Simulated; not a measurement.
Species: neutral tennessine. Configuration: [Rn] 5f14 6d10 7s2 7p5 (a chosen configuration; the ground configuration is not known). Method: scalar-relativistic Kohn-Sham, revPBE, spin-polarised, spherical densities, finite nucleus; open shells are filled with parallel spins first (spin-orbit coupling, left out, can overturn this in heavy ions); Fermi nuclear charge, rms radius 6.13 fm (estimated from 0.836 A^(1/3) + 0.57 fm); computed with a radial shooting solver on a logarithmic mesh with Libxc functionals.

Local quantities along the radius. ELF = 1/(1 + alpha^2) is the electron localisation function; alpha = (tau - tau_W)/tau_unif compares the Pauli kinetic energy density with that of the uniform gas (summed over spins); r v_xc is r times the local exchange-correlation potential of spin up (hartree bohr). tau is taken from the large components.

r (bohr)     ELF    alpha   r v_xc
0.0005919  1.000  0.01078  -0.1922
0.0006946  1.000  0.01231  -0.2033
0.0008086  1.000  0.01410  -0.2154
0.0009489  1.000  0.01642  -0.2298
0.001114   1.000  0.01935  -0.2459
0.001307   0.999  0.02311  -0.2638
0.001533   0.999  0.02801  -0.2833
0.0018     0.999  0.03453  -0.3044
0.002095   0.998  0.04289  -0.3254
0.002458   0.997  0.05506  -0.3484
0.002885   0.995  0.07243  -0.3718
0.003386   0.991  0.09793  -0.3949
0.003973   0.982   0.1364  -0.4170
0.004662   0.963   0.1958  -0.4373
0.005428   0.926   0.2833  -0.4540
0.00637    0.846   0.4264  -0.4684
0.007475   0.708   0.6428  -0.4794
0.008772   0.533   0.9359  -0.4875
0.01029    0.393    1.244  -0.4953
0.01208    0.333    1.415  -0.5112
0.01418    0.361    1.330  -0.5503
0.0165     0.461    1.081  -0.6129
0.01937    0.602   0.8126  -0.6924
0.02273    0.712   0.6352  -0.7687
0.02667    0.758   0.5645  -0.8303
0.0313     0.733   0.6035  -0.8691
0.03673    0.622   0.7803  -0.8817
0.04276    0.459    1.086  -0.8758
0.05018    0.351    1.359  -0.8807
0.05888    0.394    1.240  -0.9534
0.0691     0.551   0.9021   -1.086
0.08109    0.676   0.6929   -1.200
0.09516    0.676   0.6920   -1.250
0.1108     0.544   0.9164   -1.230
0.13       0.368    1.311   -1.183
0.1526     0.381    1.274   -1.246
0.179      0.570   0.8686   -1.418
0.2101     0.693   0.6657   -1.533
0.2465     0.651   0.7323   -1.511
0.287      0.448    1.111   -1.378
0.3368     0.295    1.544   -1.258
0.3953     0.442    1.124   -1.389
0.4638     0.630   0.7667   -1.533
0.5443     0.628   0.7693   -1.556
0.6388     0.519   0.9631   -1.477
0.7496     0.436    1.138   -1.387
0.8727     0.465    1.074   -1.358
1.024      0.543   0.9183   -1.349
1.202      0.559   0.8876   -1.307
1.41       0.511   0.9780   -1.230
1.655      0.459    1.087   -1.150
1.942      0.452    1.100   -1.093
2.261      0.495    1.009   -1.057
2.653      0.558   0.8897   -1.016
3.114      0.589   0.8354  -0.9465
3.654      0.551   0.9022  -0.8246
4.288      0.428    1.155  -0.6545
5.032      0.248    1.742  -0.5244
5.858      0.102    2.961  -0.4807
6.874      0.027    6.055  -0.4344
8.067      0.004    14.93  -0.3210
9.467      0.000    45.59  -0.1920

On this mesh the ELF has minima near r = 0.012, 0.050, 0.13, 0.34, 0.75, 1.9 bohr, which separate the shells, and maxima near 0.027 (0.76), 0.095 (0.68), 0.21 (0.69), 0.46 (0.63), 1.2 (0.56), 3.1 (0.59).

Time and hardware: the run behind this took 0.38 s on one thread of Intel Xeon Platinum 8375C. The host was shared with other jobs.
